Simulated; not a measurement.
Cost and result up the ladder for Ag(pzH)(OH) (C3H5AgN2O) (12 atoms). Total charge 0; singlet. Geometry: r2SCAN-D4/def2-SVP.

```xyz
12

Ag    1.2565    0.5618    1.7878
C     0.5571   -0.4058   -1.1074
C    -0.5576   -0.6929   -1.9183
C    -1.6585   -0.4647   -1.1049
N     0.1653   -0.0290    0.1153
N    -1.1772   -0.0708    0.0960
O     2.2541    1.0084    3.4239
H     1.6196   -0.4524   -1.3416
H    -0.5616   -1.0224   -2.9546
H    -2.7281   -0.5522   -1.2865
H    -1.6908    0.1837    0.9335
H     2.5214    1.9364    3.3567
```

The program on 4 threads of Arm Neoverse V2 on a shared host. Times are rough, and most runs start from the orbitals of an earlier one. ωB97M-V/def2-TZVP serves as the yardstick here, not as an exact answer. Differences are given only for rows in sets of like size (and for xTB, whose basis is part of the method), since another set adds its own error. Binding counts from free atoms at the same level (Ag doublet, C triplet, N quartet, O triplet, H doublet; other spins of the atoms weren't run), without zero-point energy or a counterpoise term.

In the def2 sets Ag takes a core potential; there is no spin–orbit coupling. Correlated methods freeze 6 core orbitals; core or outer-core shells of Ag are correlated, in sets that lack core-valence functions. The rows differ in basis, and correlated rows in double-zeta sets carry the largest basis error. No other spin state of charge 0 was run. Another isomer (singlet) lies 0.24 eV lower at PBE0-D4/def2-TZVP; other spin states weren't run for this one.

Correlated methods converge slowly with the basis, most of all in double-zeta sets.

```tsv
level	functions	wall time	binding energy per atom (eV)	difference from ωB97M-V/def2-TZVP (eV)	remarks
PBE-D4/def2-SVP	140	1.5 s	4.35	–	–
PBE0-D4/def2-SVP	140	1.9 s	4.18	–	–
PBE-D4/def2-TZVP (with forces)	256	2.9 s	4.30	0.19	–
PBE0-D4/def2-TZVP	256	3.7 s	4.13	0.02	–
BHLYP-D4/def2-TZVP	256	3.9 s	3.88	-0.24	–
MP2/def2-TZVP	256	4 s	4.07	-0.04	test for broken spin undecided
r2SCAN-D4/def2-TZVP	256	5.5 s	4.12	0.01	–
r2SCANh-D4/def2-TZVP	256	6.5 s	4.07	-0.05	–
ωB97M-V/def2-TZVP	256	12 s	4.11	0.00	–
CCSD(T)/def2-SVP	140	46 s	3.87	–	test for broken spin undecided
```
